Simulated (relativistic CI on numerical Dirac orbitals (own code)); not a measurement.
**Radial parameters of Fm LXXXII**

Method of calculation: Dirac-Coulomb-Breit CI, KLI orbitals optimised for each configuration, model QED (radiative potential, 1s self-energy scaled to tabulated hydrogen-like ionisation energies), unscaled Slater integrals (own radial code, finite nucleus).

Slater integrals F^k, G^k are unscaled and averaged over j, outside the closed core [Ne]; ζ comes from projecting the Hamiltonian with its Breit term on Σ l·s of the shell.

- 3s2 3p6 3d: ζ(3d) = 1.0054e+06 cm⁻¹; <r>(3d) = 0.1146, <r^2>(3d) = 0.01519 (bohr units).
- 3s2 3p5 3d2: ζ(3p) = 8.3358e+06, F^2(3d,3d) = 892490, F^4(3d,3d) = 577230, F^2(3p,3d) = 771760, G^1(3p,3d) = 812440, G^3(3p,3d) = 543120, ζ(3d) = 1.0004e+06 cm⁻¹; <r>(3p) = 0.1259, <r^2>(3p) = 0.01854, <r>(3d) = 0.1147, <r^2>(3d) = 0.01521 (bohr units).
- 3s 3p6 3d2: F^2(3d,3d) = 892330, F^4(3d,3d) = 577110, G^2(3s,3d) = 669150, ζ(3d) = 1.004e+06 cm⁻¹; <r>(3s) = 0.1233, <r^2>(3s) = 0.01752, <r>(3d) = 0.1147, <r^2>(3d) = 0.01521 (bohr units).

**Question.** Give the Racah parameters of the d shell in 3s2 3p5 3d2.

**Answer.** B = F²/49 − 5F⁴/441 = 11670 cm⁻¹ and C = 35F⁴/441 = 45812 cm⁻¹.

Averages of the first 10 configurations, taken without configuration mixing, which lowers the lowest level and can move excited configurations by several eV; other configurations of the list can lie among them:

| Configuration | Parity | States | Average energy above the lowest level (eV) |
| --- | --- | --- | --- |
| 3s2 3p6 3d | even | 10 | 188.3 |
| 3s2 3p5 3d2 | odd | 270 | 1293.7 |
| 3s 3p6 3d2 | even | 90 | 2690.5 |
| 3s2 3p6 4s | even | 2 | 4206.9 |
| 3s2 3p6 4p | odd | 6 | 4749.4 |
| 3s2 3p6 4d | even | 10 | 5200.2 |
| 3s2 3p5 3d 4s | odd | 120 | 5298.1 |
| 3s2 3p6 4f | odd | 14 | 5426.4 |
| 3s2 3p5 3d 4p | even | 360 | 5841.1 |
| 3p6 3d3 | even | 120 | 5210.0 |

Time and hardware: the run behind this took 0.82 s of wall time on one thread of Arm Neoverse N1. The host was shared with other jobs.
